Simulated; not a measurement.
Reactions of CH$_{8}$AlSbSi (`[CH3][AlH][SiH2][SbH2]`).

Computed with an electronic-structure code on PBE0-D4/def2-TZVP structures; ΔE is electronic, products minus reactants. CBS: MP2 limit from def2 TZ/QZ plus the TZ coupled-cluster correction, frozen cores. This one scheme is used for every species. Functionals use def2-TZVPP. Elements past krypton have def2 core potentials. For Ge, Sb, Sn outer-core shells are correlated without core-valence functions, which leaves a few kJ/mol of doubt a bond. Scalar relativity is left out up to krypton. One conformer a species, not always the lowest.

```json
{"reaction": "`[CH3][AlH][SiH2][SbH2]` + `CO[SiH2]Cl` → `Cl[SiH2][SbH2]` + `CO[SiH2][AlH][CH3]`", "ωB97X-V (kJ/mol)": "53", "CCSD(T)/CBS(def2) (kJ/mol)": "62"}
{"reaction": "`[CH3][AlH][SiH2][SbH2]` + `O=CCO` → `[CH3][AlH][CH]=O` + `OC[SiH2][SbH2]`", "ωB97X-V (kJ/mol)": "69", "CCSD(T)/CBS(def2) (kJ/mol)": "71"}
{"reaction": "`[CH3][AlH][SiH2][SbH2]` + `F[SiH2]Cl` → `[CH3][AlH][SiH2]F` + `Cl[SiH2][SbH2]`", "ωB97X-V (kJ/mol)": "44", "CCSD(T)/CBS(def2) (kJ/mol)": "54"}
{"reaction": "`[CH3][AlH][SiH2][SbH2]` + `CO[SiH3]` → `[SiH3][O][SbH2]` + `[CH3][AlH][SiH2]C`", "ωB97X-V (kJ/mol)": "-40", "CCSD(T)/CBS(def2) (kJ/mol)": "-34"}
{"reaction": "`[CH3][AlH][SiH2][SbH2]` + `NC=O` → `O=C[NH][SbH2]` + `[CH3][AlH][SiH3]`", "ωB97X-V (kJ/mol)": "53", "CCSD(T)/CBS(def2) (kJ/mol)": "63"}
{"reaction": "`[CH3][AlH][SiH2][SbH2]` + CH₃SH → `[CH3][AlH][S]C` + `[SiH3][SbH2]`", "ωB97X-V (kJ/mol)": "-91", "CCSD(T)/CBS(def2) (kJ/mol)": "-86"}
{"reaction": "`[CH3][AlH][SiH2][SbH2]` + `C[S][SnH3]` → `[CH3][AlH][SiH2][SnH3]` + `C[S][SbH2]`", "ωB97X-V (kJ/mol)": "30", "CCSD(T)/CBS(def2) (kJ/mol)": "36"}
{"reaction": "`[CH3][AlH][SiH2][SbH2]` + `C=NCO` → `C=NC[O][SbH2]` + `[CH3][AlH][SiH3]`", "ωB97X-V (kJ/mol)": "48", "CCSD(T)/CBS(def2) (kJ/mol)": "60"}
{"reaction": "`[CH3][AlH][SiH2][SbH2]` + `CCO[SiH2]C` → `CC[SiH2][SbH2]` + `[CH3][AlH][O][SiH2]C`", "ωB97X-V (kJ/mol)": "-210", "CCSD(T)/CBS(def2) (kJ/mol)": "-212"}
{"reaction": "`[CH3][AlH][SiH2][SbH2]` + `[CH3][GeH2][CH2]S` → `SC[SiH2][SbH2]` + `[CH3][AlH][GeH2][CH3]`", "ωB97X-V (kJ/mol)": "-8", "CCSD(T)/CBS(def2) (kJ/mol)": "-3"}
```

Largest T1 diagnostic: 0.017, for `O=C[NH][SbH2]`.

Wall-clock times of runs on species here (5 to 15 atoms): PBE0-D4/def2-TZVPP single point (29 runs), 0.3 to 6.5 s each on 2 to 4 threads, plus one NVIDIA H100 GPU for one of the runs; wB97X-V/def2-TZVPP single point (29 runs), 0.75 to 13 s each on 2 to 4 threads, plus one NVIDIA H100 GPU for one of the runs; CCSD(T)/def2-TZVPP single point (29 runs), 1.4 s to 17 min each on 2 to 4 threads, plus one NVIDIA H100 GPU for one of the runs; PBE0-D4/def2-TZVP vibrational analysis (19 runs), 7 s to 4.1 min each on 2 to 4 threads. They ran on various AMD EPYC, Arm Neoverse and Intel Xeon processors (where recorded). Some hosts and some GPUs were shared with other jobs. The program was a development build.
